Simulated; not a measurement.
Results at the PBE0-D4/def2-TZVP geometry: LUMO energy (ωB97M-V/def2-TZVPP) -0.28 eV; HOMO energy (PBE/def2-TZVPP) -5.43 eV; HOMO–LUMO gap (B3LYP/def2-TZVPP) 3.79 eV.

Each molecule was computed in one conformer, which needn't be the lowest.

Q: Which molecule gave them?
A. `CBOC=[Se]`
B. `SS`
C. `OB1CC[Se]1`
D. `[CH3][GeH2][CH](F)F`

A: A. The others give `OB1CC[Se]1`: 1.65, -5.63, 6.08; `[CH3][GeH2][CH](F)F`: 2.21, -6.77, 8.43; `SS`: 1.22, -6.27, 6.14.

B3LYP here is the variant with VWN-RPA as its local correlation; programs differ in this.

Wall-clock times of runs on species here: PBE0-D4/def2-TZVP relaxation (4 runs), 4.2 to 34 s each. They ran on 2 to 4 threads of various Arm Neoverse and Intel Xeon processors. Shared hosts; development build.
